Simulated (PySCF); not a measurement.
PySCF was given this input:
```python
from pyscf import gto, scf, mp

mol = gto.Mole()
mol.atom = '''
    O    -1.03300099   -0.39412693   -0.00168439
    C    -0.02709385    0.41048045   -0.01284311
    O     1.15649400    0.25596664    0.00752085
    H    -0.82538098   -1.35760035    0.03036691
'''
mol.basis = '6-31g'
mol.spin = 1
mol.verbose = 4
mol.build()

mf = scf.UHF(mol)
mf.kernel()

pt = mp.MP2(mf, frozen=3)
pt.kernel()
print('E(MP2) = %.10f' % pt.e_tot)
```

**Question.** Give the total energy at the level PySCF with MP2/6-31G.

**Answer.** -188.3478 Eh

**Question.** What SCF-reference Mulliken (on the basis functions themselves) charges in atom order does MP2/6-31G give?

**Answer.** O1 -0.68, C2 0.71, O3 -0.49, H4 0.45

**Question.** Predict the number of basis functions from MP2/6-31G.

**Answer.** 29

**Question.** Give the SCF-reference <S^2> at the level MP2/6-31G.

**Answer.** 0.769

**Question.** Give the MP2 correlation energy at the level MP2/6-31G.

**Answer.** -0.3226 Eh

**Question.** What is the computed nuclear repulsion energy (MP2/6-31G)?

**Answer.** 63.4092 Eh

These values belong to the state on which the SCF converged, which isn't shown to be the lowest.
